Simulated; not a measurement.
Nudged elastic band run: BClFH₃O

The input (input.yaml):

```yaml
crystal:
  periodic: [false, false, false]
  atoms:
    - { symbol: B, position_ang: [0.089278, -0.468105, 0.018289] }
    - { symbol: H, position_ang: [0.301525, -1.159883, 0.983728] }
    - { symbol: O, position_ang: [0.912581, -0.355201, -1.031368] }
    - { symbol: H, position_ang: [1.721549, -0.866199, -0.934675] }
    - { symbol: F, position_ang: [-1.048783, 0.228467, -0.033582] }
    - { symbol: Cl, position_ang: [0.343253, 2.593855, 1.662022] }
    - { symbol: H, position_ang: [-0.582301, 1.998466, 0.990386] }
basis:
  gaussian: { orbitals: def2-SVP }
hamiltonian:
  xc: pbe0
neb:
  order_check: false
  images: 7
  f_tol: 0.05
  max_iterations: 60
  final_atoms:
    - { symbol: B, position_ang: [0.24434451, 0.76763261, -0.51668934] }
    - { symbol: H, position_ang: [-0.29293468, -0.72980312, 2.29264451] }
    - { symbol: O, position_ang: [1.36564304, 0.06495278, -0.72788088] }
    - { symbol: H, position_ang: [1.19552287, -0.79712702, -1.12562824] }
    - { symbol: F, position_ang: [-0.94692601, 0.28841124, -0.84981149] }
    - { symbol: Cl, position_ang: [0.34158317, 2.36158218, 0.20599717] }
    - { symbol: H, position_ang: [-0.17013091, 0.01575133, 2.37616828] }
  initial_path:
    images:
      - { positions_ang: [[0.089278, -0.468105, 0.018289], [0.301525, -1.159883, 0.983728], [0.912581, -0.355201, -1.031368], [1.721549, -0.866199, -0.934675], [-1.048783, 0.228467, -0.033582], [0.343253, 2.593855, 1.662022], [-0.582301, 1.998466, 0.990386]] }
      - { positions_ang: [[0.0627074, -0.34551672, 0.01199295], [0.24155051, -0.8931936, 1.11948663], [0.97600806, -0.25220383, -0.9667461], [1.65111556, -0.87095248, -0.95433358], [-1.08461468, 0.19355124, -0.17627886], [0.29568358, 2.44821339, 1.45100084], [-0.40534842, 1.69150201, 1.16967813]] }
      - { positions_ang: [[0.03613679, -0.22292844, 0.0056969], [0.18157601, -0.6265042, 1.25524526], [1.03943512, -0.14920667, -0.90212421], [1.58068211, -0.87570597, -0.97399216], [-1.12044636, 0.15863548, -0.31897573], [0.24811417, 2.30257178, 1.23997967], [-0.22839585, 1.38453801, 1.34897026]] }
      - { positions_ang: [[0.00956619, -0.10034016, -0.00059915], [0.12160152, -0.35981479, 1.3910039], [1.10286218, -0.0462095, -0.83750231], [1.51024867, -0.88045945, -0.99365074], [-1.15627804, 0.12371972, -0.46167259], [0.20054475, 2.15693017, 1.02895851], [-0.05144327, 1.07757402, 1.52826239]] }
      - { positions_ang: [[-0.01700442, 0.02224812, -0.00689521], [0.06162702, -0.09312539, 1.52676253], [1.16628924, 0.05678767, -0.77288041], [1.43981523, -0.88521294, -1.01330933], [-1.19210972, 0.08880395, -0.60436945], [0.15297534, 2.01128855, 0.81793735], [0.12550931, 0.77061003, 1.70755452]] }
      - { positions_ang: [[0.04833281, 0.20859425, -0.13434374], [-0.0270134, -0.25229482, 1.71823302], [1.21612769, 0.05882894, -0.76163053], [1.37874214, -0.86319146, -1.04138905], [-1.13081379, 0.13870578, -0.66572996], [0.2001273, 2.09886196, 0.6649523], [0.05159925, 0.58189535, 1.87470796]] }
      - { positions_ang: [[0.11367005, 0.39494037, -0.26179227], [-0.11565383, -0.41146425, 1.90970352], [1.26596614, 0.06087022, -0.75038065], [1.31766905, -0.84116998, -1.06946878], [-1.06951786, 0.1886076, -0.72709047], [0.24727925, 2.18643537, 0.51196726], [-0.0223108, 0.39318068, 2.0418614]] }
      - { positions_ang: [[0.17900728, 0.58128649, -0.38924081], [-0.20429426, -0.57063369, 2.10117401], [1.31580459, 0.0629115, -0.73913076], [1.25659596, -0.8191485, -1.09754851], [-1.00822194, 0.23850942, -0.78845098], [0.29443121, 2.27400878, 0.35898221], [-0.09622086, 0.204466, 2.20901484]] }
      - { positions_ang: [[0.24434451, 0.76763261, -0.51668934], [-0.29293468, -0.72980312, 2.29264451], [1.36564304, 0.06495278, -0.72788088], [1.19552287, -0.79712702, -1.12562824], [-0.94692601, 0.28841124, -0.84981149], [0.34158317, 2.36158218, 0.20599717], [-0.17013091, 0.01575133, 2.37616828]] }
```

Command:

```bash
$ dft run input.yaml --threads 1 --pin off --max-ram 2048MiB --backend cpu --events-out ev --progress --plain --runs-dir out
```

Output, in part (warnings, iteration lines, the closing report on the highest movable image, with atoms numbered from 0):

```
NEB end point (image 0): max|allowed force component| = 7.101e-3 eV/Å (the criterion of neb.relax_end_points is 1.000e-2)
NEB end point (image 8): max|allowed force component| = 2.214e-2 eV/Å (the criterion of neb.relax_end_points is 1.000e-2)
NEB iter   1: max|band force component| = 1.513e1 eV/Å  barrier→ = 2.6588 eV  barrier← = 3.1968 eV  Δτ_max = 0.2000 Å  (227 SCF iters)
NEB iter   2: max|band force component| = 4.864e0 eV/Å  barrier→ = 1.4750 eV  barrier← = 2.0131 eV  Δτ_max = 0.1983 Å  (234 SCF iters)
NEB iter   3: max|band force component| = 2.912e0 eV/Å  barrier→ = 1.2820 eV  barrier← = 1.8201 eV  Δτ_max = 0.1926 Å  (223 SCF iters)
NEB iter   4: max|band force component| = 1.959e0 eV/Å  barrier→ = 1.1119 eV  barrier← = 1.6500 eV  Δτ_max = 0.1981 Å  (217 SCF iters)
NEB iter   5: max|band force component| = 1.631e0 eV/Å  barrier→ = 1.0370 eV  barrier← = 1.5751 eV  Δτ_max = 0.1583 Å  (202 SCF iters)
NEB iter   6: max|band force component| = 8.609e-1 eV/Å  barrier→ = 0.9368 eV  barrier← = 1.4749 eV  Δτ_max = 0.0834 Å  (206 SCF iters)
NEB iter   7: max|band force component| = 1.238e0 eV/Å  barrier→ = 0.9477 eV  barrier← = 1.4858 eV  CI = image 5  Δτ_max = 0.1942 Å  (200 SCF iters)
NEB iter   8: max|band force component| = 1.075e0 eV/Å  barrier→ = 1.2559 eV  barrier← = 1.7939 eV  CI = image 5  Δτ_max = 0.1948 Å  (207 SCF iters)
NEB iter   9: max|band force component| = 1.265e0 eV/Å  barrier→ = 1.2859 eV  barrier← = 1.8240 eV  CI = image 5  Δτ_max = 0.0992 Å  (207 SCF iters)
NEB iter  10: max|band force component| = 9.869e-1 eV/Å  barrier→ = 1.2490 eV  barrier← = 1.7871 eV  CI = image 5  Δτ_max = 0.1016 Å  (194 SCF iters)
NEB iter  11: max|band force component| = 3.611e-1 eV/Å  barrier→ = 1.2375 eV  barrier← = 1.7755 eV  CI = image 5  Δτ_max = 0.0808 Å  (207 SCF iters)
NEB iter  12: max|band force component| = 2.422e-1 eV/Å  barrier→ = 1.2183 eV  barrier← = 1.7563 eV  CI = image 5  Δτ_max = 0.1973 Å  (193 SCF iters)
NEB iter  13: max|band force component| = 2.981e-1 eV/Å  barrier→ = 1.1940 eV  barrier← = 1.7320 eV  CI = image 5  Δτ_max = 0.0958 Å  (198 SCF iters)
NEB iter  14: max|band force component| = 4.220e-1 eV/Å  barrier→ = 1.1799 eV  barrier← = 1.7179 eV  CI = image 5  Δτ_max = 0.0502 Å  (199 SCF iters)
NEB iter  15: max|band force component| = 3.942e-1 eV/Å  barrier→ = 1.1690 eV  barrier← = 1.7071 eV  CI = image 5  Δτ_max = 0.0499 Å  (201 SCF iters)
NEB iter  16: max|band force component| = 4.529e-1 eV/Å  barrier→ = 1.1608 eV  barrier← = 1.6988 eV  CI = image 5  Δτ_max = 0.0502 Å  (202 SCF iters)
NEB iter  17: max|band force component| = 4.282e-1 eV/Å  barrier→ = 1.1544 eV  barrier← = 1.6925 eV  CI = image 5  Δτ_max = 0.0498 Å  (201 SCF iters)
NEB iter  18: max|band force component| = 1.030e0 eV/Å  barrier→ = 1.1517 eV  barrier← = 1.6898 eV  CI = image 5  Δτ_max = 0.0248 Å  (209 SCF iters)
NEB iter  19: max|band force component| = 5.440e-1 eV/Å  barrier→ = 1.1509 eV  barrier← = 1.6890 eV  CI = image 5  Δτ_max = 0.0502 Å  (193 SCF iters)
NEB iter  20: max|band force component| = 5.830e-1 eV/Å  barrier→ = 1.1507 eV  barrier← = 1.6888 eV  CI = image 5  Δτ_max = 0.0248 Å  (196 SCF iters)
NEB iter  21: max|band force component| = 5.954e-1 eV/Å  barrier→ = 1.1507 eV  barrier← = 1.6887 eV  CI = image 5  Δτ_max = 0.0495 Å  (178 SCF iters)
NEB iter  22: max|band force component| = 5.442e-1 eV/Å  barrier→ = 1.1506 eV  barrier← = 1.6887 eV  CI = image 5  Δτ_max = 0.0986 Å  (180 SCF iters)
NEB iter  23: max|band force component| = 4.715e-1 eV/Å  barrier→ = 1.1506 eV  barrier← = 1.6887 eV  CI = image 5  Δτ_max = 0.1983 Å  (171 SCF iters)
NEB iter  24: max|band force component| = 2.591e-1 eV/Å  barrier→ = 1.1506 eV  barrier← = 1.6887 eV  CI = image 5  Δτ_max = 0.1990 Å  (159 SCF iters)
NEB iter  25: max|band force component| = 3.624e-1 eV/Å  barrier→ = 1.1506 eV  barrier← = 1.6887 eV  CI = image 5  Δτ_max = 0.1002 Å  (156 SCF iters)
NEB iter  26: max|band force component| = 1.525e-1 eV/Å  barrier→ = 1.1506 eV  barrier← = 1.6887 eV  CI = image 5  Δτ_max = 0.2000 Å  (155 SCF iters)
NEB iter  27: max|band force component| = 3.116e-1 eV/Å  barrier→ = 1.1506 eV  barrier← = 1.6887 eV  CI = image 5  Δτ_max = 0.1001 Å  (153 SCF iters)
NEB iter  28: max|band force component| = 1.148e-1 eV/Å  barrier→ = 1.1506 eV  barrier← = 1.6887 eV  CI = image 5  Δτ_max = 0.0726 Å  (150 SCF iters)
NEB iter  29: max|band force component| = 8.126e-2 eV/Å  barrier→ = 1.1506 eV  barrier← = 1.6887 eV  CI = image 5  Δτ_max = 0.0412 Å  (151 SCF iters)
NEB iter  30: max|band force component| = 1.278e-1 eV/Å  barrier→ = 1.1506 eV  barrier← = 1.6887 eV  CI = image 5  Δτ_max = 0.0207 Å  (152 SCF iters)
NEB iter  31: max|band force component| = 6.294e-2 eV/Å  barrier→ = 1.1506 eV  barrier← = 1.6887 eV  CI = image 5  Δτ_max = 0.0111 Å  (137 SCF iters)
NEB iter  32: max|band force component| = 5.705e-2 eV/Å  barrier→ = 1.1506 eV  barrier← = 1.6887 eV  CI = image 5  Δτ_max = 0.0257 Å  (128 SCF iters)
NEB iter  33: max|band force component| = 5.497e-2 eV/Å  barrier→ = 1.1506 eV  barrier← = 1.6887 eV  CI = image 5  Δτ_max = 0.0118 Å  (135 SCF iters)
NEB iter  34: max|band force component| = 4.039e-2 eV/Å  barrier→ = 1.1506 eV  barrier← = 1.6887 eV  CI = image 5  Δτ_max = 0.0000 Å  (309 SCF iters)
Total energy: -17995.60107768 eV, -661.3261417483 hartree
Atom 0 at    -0.094978     0.131145    -0.017142 Å, force     0.000027     0.000025    -0.000003 eV/Å
Atom 1 at    -0.093621    -0.385622     1.229986 Å, force    -0.000003    -0.000020     0.000013 eV/Å
Atom 2 at     0.866070    -0.345993    -0.835983 Å, force    -0.000007    -0.000016    -0.000043 eV/Å
Atom 3 at     1.764909    -0.310550    -0.500247 Å, force    -0.000001     0.000010     0.000023 eV/Å
Atom 4 at    -1.344897     0.245109    -0.435127 Å, force    -0.000015     0.000001    -0.000008 eV/Å
Atom 5 at     0.492239     2.041297     0.840601 Å, force    -0.000014    -0.000051    -0.000001 eV/Å
Atom 6 at     0.147380     0.596014     1.372713 Å, force     0.000013     0.000050     0.000018 eV/Å
Dipole moment:     0.387840    -0.309583     0.340348 e Å
```

The forces met the threshold. The profile has 2 maxima (images 5, 7) with wells between them (image 6): this band takes more than one step, which may be the mechanism or a detour left from its start path. Neighbouring images differ by up to 1.6 eV, so the band resolves the path poorly. A vibrational analysis at the climbing image gives one clearly imaginary mode, 927i cm⁻¹: a first-order saddle point. The orbitals stay closed-shell, which can raise the energy where a bond breaks towards radicals; this wasn't checked here.

Final band (atoms are numbered from 1 in the order of the input):

| image | path coordinate (Å) | energy (kJ/mol) | B1–H2 (Å) | Cl6–H7 (Å) | B1–Cl6 (Å) |
| --- | --- | --- | --- | --- | --- |
| 0 | 0.00 | 0.0 | 1.21 | 1.29 | 3.48 |
| 1 | 0.68 | 4.2 | 1.21 | 1.29 | 3.34 |
| 2 | 1.36 | 8.3 | 1.21 | 1.29 | 3.37 |
| 3 | 2.03 | 11.7 | 1.21 | 1.29 | 3.26 |
| 4 | 2.71 | 31.4 | 1.22 | 1.31 | 2.76 |
| 5 | 3.39 | 111.0 | 1.35 | 1.58 | 2.17 |
| 6 | 4.57 | -43.2 | 2.37 | 2.56 | 1.78 |
| 7 | 5.76 | -30.7 | 2.32 | 2.81 | 1.76 |
| 8 | 6.95 | -51.9 | 3.23 | 3.24 | 1.75 |

The run took 7.5 min on 1 thread of Arm Neoverse V2, on a shared host, peak memory 0.16 GiB.
